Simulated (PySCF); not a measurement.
This PySCF input asks for the NMR shieldings of `CB(Cl)Cl`, CH3BCl2; the geometry comes from GFN2-xTB.

```python
import basis_set_exchange as bse
import numpy as np
from pyscf import gto, dft
from pyscf.prop import nmr

atoms = """
C    -0.755781   -0.000221    0.045926
B     0.821239    0.022568   -0.056298
Cl    1.690863    1.502029   -0.130096
Cl    1.715871   -1.446649   -0.099236
H    -1.192010    0.994373    0.071065
H    -1.083422   -0.532570    0.937805
H    -1.193427   -0.534627   -0.796245
"""
names = dict.fromkeys(["C", "B", "Cl", "H"], "pcSseg-1")
basis = {el: gto.basis.parse(bse.get_basis(n, elements=[el], fmt="nwchem")) for el, n in names.items()}
mol = gto.M(atom=atoms, basis=basis, charge=0, verbose=0)
mf = dft.RKS(mol, xc="PBE0")
mf.grids.level = 2
mf.grids.alignment = dft.numint.BLKSIZE   # the property module wants whole blocks of grid points
mf.conv_tol = 1e-9
mf.kernel()

calc = nmr.RKS(mf)   # GIAO
C = mf.mo_coeff
Co = C[:, mf.mo_occ > 0]
resp = mf.gen_response(singlet=True, hermi=2)
def vind(x):   # induced exchange potential for any number of trial vectors
    d = np.einsum("pi,xij,qj->xpq", C, 2 * x.reshape(-1, C.shape[1], Co.shape[1]), Co, optimize=True)
    return np.einsum("xpq,pi,qj->xij", resp(d - d.transpose(0, 2, 1)), C, Co, optimize=True).ravel()
mo1, _ = nmr.rhf.solve_mo1(calc, with_cphf=vind)
sigma = calc.kernel(mo1)
for i, s in enumerate(sigma):   # ppm
    w = np.linalg.eigvalsh((s + s.T) / 2)
    print("%2d %-2s iso %8.1f  s11 %8.1f  s22 %8.1f  s33 %8.1f" % (i, mol.atom_pure_symbol(i), w.mean(), *w))
```

**Question.** Give the expected output.

**Answer.** 
```
 0 C  iso    170.6  s11    153.9  s22    164.7  s33    193.4
 1 B  iso     36.7  s11    -10.6  s22     32.9  s33     87.9
 2 Cl iso    650.8  s11    357.1  s22    722.9  s33    872.3
 3 Cl iso    673.1  s11    372.4  s22    738.4  s33    908.7
 4 H  iso     30.5  s11     25.9  s22     29.8  s33     35.9
 5 H  iso     30.6  s11     26.7  s22     28.8  s33     36.1
 6 H  iso     30.6  s11     26.8  s22     28.8  s33     36.1
```

These numbers come from an equivalent density-fitted implementation of the same equations, which agrees with the script to about 0.01 ppm for H and up to a few tenths of a ppm for heavy atoms, so last digits may differ.

Size and cost of the density-fitted run: 97 basis functions, 4.3 s wall time on 1 thread of an x86-64 server CPU, shared host.
